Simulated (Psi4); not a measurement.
C₅H₅Ga (SMILES [Ga+].c1cc[cH-]c1), singlet, at a GFN2-xTB geometry (such geometries of metal compounds can be far from the true shape), with bond 7-2 at 2.0 times its length; Psi4 with CAM-B3LYP/STO-3G.

Here is a job for Psi4.
```
memory 2 GB

molecule {
0 1
Ga    0.82046811    0.07834816   -0.84393474
C    -0.22664510   -1.09131291    1.11797043
C    -1.23694331   -0.96981387    0.14704436
C    -1.52780411    0.39740014   -0.00880099
C    -0.69726776    1.12088583    0.86580735
C     0.10689274    0.20081057    1.56219039
H     0.50764402   -2.94150951    1.95118565
H    -1.77666302   -1.78585216   -0.30787105
H    -2.32860640    0.80860100   -0.60360638
H    -0.75256370    2.18150219    1.05606823
H     0.77342765    0.43554862    2.37753887
}

set {
  basis sto-3g
  dft_radial_points 99
}

energy('cam-b3lyp')
print_variables()
```

It wrote (shortened):

```
   => Loading Basis Set <=

    Name: STO-3G
    Role: ORBITAL
    Keyword: BASIS

         ---------------------------------------------------------
                                   SCF
               by Justin Turney, Rob Parrish, Andy Simmonett
                          and Daniel G. A. Smith
                              RKS Reference
         ---------------------------------------------------------

  ==> Geometry <==

    Molecular point group: c1
    Full point group: C1

    Geometry (in Angstrom), charge = 0, multiplicity = 1:

       Center              X                  Y                   Z               Mass
    ------------   -----------------  -----------------  -----------------  -----------------
         GA           0.746080790682     0.078468093095    -0.773395050000    68.925573500000
         C           -0.301032419318    -1.091192976905     1.188510120000    12.000000000000
         C           -1.311330629318    -0.969693936905     0.217584050000    12.000000000000
         C           -1.602191429318     0.397520073095     0.061738700000    12.000000000000
         C           -0.771655079318     1.121005763095     0.936347040000    12.000000000000
         C            0.032505420682     0.200930503095     1.632730080000    12.000000000000
         H            0.433256700682    -2.941389576905     2.021725340000     1.007825032230
         H           -1.851050339318    -1.785732226905    -0.237331360000     1.007825032230
         H           -2.402993719318     0.808720933095    -0.533066690000     1.007825032230
         H           -0.826951019318     2.181622123095     1.126607920000     1.007825032230
         H            0.699040330682     0.435668553095     2.448078560000     1.007825032230

  Running in c1 symmetry.

  Rotational constants: A =      0.14298  B =      0.07633  C =      0.07430 [cm^-1]
  Rotational constants: A =   4286.53974  B =   2288.37050  C =   2227.44728 [MHz]
  Nuclear repulsion =  366.926124728965647

  Charge       = 0
  Multiplicity = 1
  Electrons    = 66
  Nalpha       = 33
  Nbeta        = 33

  ==> Algorithm <==

  SCF Algorithm Type is DF.
  DIIS enabled.
  MOM disabled.
  Fractional occupation disabled.
  Guess Type is SAD.
  Energy threshold   = 1.00e-06
  Density threshold  = 1.00e-06
  Integral threshold = 1.00e-12

  ==> Primary Basis <==

  Basis Set: STO-3G
    Blend: STO-3G
    Number of shells: 28
    Number of basis functions: 48
    Number of Cartesian functions: 49
    Spherical Harmonics?: true
    Max angular momentum: 2

  ==> DFT Potential <==

   => LibXC <=

    Version 7.1.2
    S. Lehtola, C. Steigemann, M. J. T. Oliveira, and M. A. L. Marques,  SoftwareX 7, 1–5 (2018) (10.1016/j.softx.2017.11.002)

   => Composite Functional: CAM-B3LYP <=

    CAM-B3LYP Hyb-GGA Exchange-Correlation Functional

    T. Yanai, D. P. Tew, and N. C. Handy,  Chem. Phys. Lett. 393, 51 (2004) (10.1016/j.cplett.2004.06.011)

    Deriv               =              1
    GGA                 =           TRUE
    Meta                =          FALSE

    Exchange Hybrid     =           TRUE
    MP2 Hybrid          =          FALSE

   => Exchange Functionals <=

    0.3500         Becke 88 [omega = 0.3300]
    0.4600   Short-range recipe for B88 functional - erf [omega = 0.3300]

   => Exact (HF) Exchange <=

    0.4600            HF,LR [omega = 0.3300]
    0.1900               HF

   => Correlation Functionals <=

    0.1900   Vosko, Wilk & Nusair (VWN5)
    0.8100   Lee, Yang & Parr

   => LibXC Density Thresholds  <==

    XC_HYB_GGA_XC_CAM_B3LYP:  1.00E-14

   => Molecular Quadrature <=

    Radial Scheme          =       TREUTLER
    Pruning Scheme         =           NONE
    Nuclear Scheme         =       TREUTLER

    Blocking Scheme        =         OCTREE
    BS radius alpha        =              1
    Pruning alpha          =              1
    Radial Points          =             99
    Spherical Points       =            302
[...]
   @DF-RKS iter   9: -2092.99109649862203   -3.60479e-02   5.61929e-04 ADIIS/DIIS
   @DF-RKS iter  10: -2092.99167550363018   -5.79005e-04   5.41038e-04 ADIIS/DIIS
   @DF-RKS iter  11: -2092.99245175862234   -7.76255e-04   2.64005e-04 ADIIS/DIIS
   @DF-RKS iter  12: -2092.99293307515700   -4.81317e-04   6.65991e-05 DIIS
   @DF-RKS iter  13: -2092.99297310553447   -4.00304e-05   3.86445e-05 DIIS
   @DF-RKS iter  14: -2092.99301166191526   -3.85564e-05   3.91594e-05 DIIS
   @DF-RKS iter  15: -2092.99303391668582   -2.22548e-05   2.24416e-05 DIIS
   @DF-RKS iter  16: -2092.99305413832144   -2.02216e-05   2.48881e-05 DIIS
   @DF-RKS iter  17: -2092.99301523073382    3.89076e-05   3.49008e-05 DIIS
   @DF-RKS iter  18: -2092.99291897305784    9.62577e-05   4.00281e-05 DIIS
   @DF-RKS iter  19: -2092.99291476642338    4.20663e-06   1.83835e-05 DIIS
   @DF-RKS iter  20: -2092.99290835752890    6.40889e-06   2.38735e-05 DIIS
   @DF-RKS iter  21: -2092.99290881658908   -4.59060e-07   1.50596e-05 DIIS
   @DF-RKS iter  22: -2092.99291004888255   -1.23229e-06   3.39944e-05 DIIS
   @DF-RKS iter  23: -2092.99292158765047   -1.15388e-05   4.67699e-05 DIIS
   @DF-RKS iter  24: -2092.99291992071221    1.66694e-06   1.01908e-05 DIIS
   @DF-RKS iter  25: -2092.99289462367233    2.52970e-05   9.81449e-05 DIIS
   @DF-RKS iter  26: -2092.99290337988305   -8.75621e-06   7.69078e-05 DIIS
   @DF-RKS iter  27: -2092.99291707684188   -1.36970e-05   7.35298e-06 DIIS
   @DF-RKS iter  28: -2092.99291646982010    6.07022e-07   4.68362e-06 DIIS
   @DF-RKS iter  29: -2092.99291668050546   -2.10685e-07   3.91192e-06 DIIS
   @DF-RKS iter  30: -2092.99291666843419    1.20713e-08   8.05609e-06 DIIS
   @DF-RKS iter  31: -2092.99291699571177   -3.27278e-07   1.31633e-06 DIIS
   @DF-RKS iter  32: -2092.99291715216350   -1.56452e-07   1.06709e-06 DIIS
   @DF-RKS iter  33: -2092.99291739409091   -2.41927e-07   1.12426e-06 DIIS
   @DF-RKS iter  34: -2092.99291745836672   -6.42758e-08   9.35101e-07 DIIS
  Energy and wave function converged.

  ==> Post-Iterations <==

   Electrons on quadrature grid:
      Ntotal   =   65.9999592041 ; deviation = -4.080e-05

    Orbital Energies [Eh]
    ---------------------

    Doubly Occupied:

[...]
    Virtual:

[...]
    Final Occupation by Irrep:
              A
    DOCC [    33 ]
    NA   [    33 ]
    NB   [    33 ]

  @DF-RKS Final Energy: -2092.99291745836672

   => Energetics <=

    Nuclear Repulsion Energy =            366.9261247289656467
    One-Electron Energy =               -3649.5009464226654927
    Two-Electron Energy =                1269.1535106912867832
    DFT Exchange-Correlation Energy =     -79.5716064559533152
    Empirical Dispersion Energy =           0.0000000000000000
    VV10 Nonlocal Energy =                  0.0000000000000000
    Total Energy =                      -2092.9929174583667191

Computation Completed

Properties will be evaluated at   0.000000,   0.000000,   0.000000 [a0]

Properties computed using the SCF density matrix

 Multipole Moments:

 ------------------------------------------------------------------------------------
     Multipole            Electronic (a.u.)      Nuclear  (a.u.)        Total (a.u.)
 ------------------------------------------------------------------------------------

 L = 1.  Multiply by 2.5417464519 to convert [e a0] to [Debye]
 Dipole X            :          8.3173758           -8.5839266           -0.2665508
 Dipole Y            :          1.7765333           -1.7332242            0.0433090
 Dipole Z            :         -9.3678619            9.5851202            0.2172583
 Magnitude           :                                                    0.3465922

 ------------------------------------------------------------------------------------

  Variable Map:
  ----------------------------------------------------------------------------
[...]
  Array Variable Map:
  ----------------------------------------------------------------------------
[...]
[...]
```
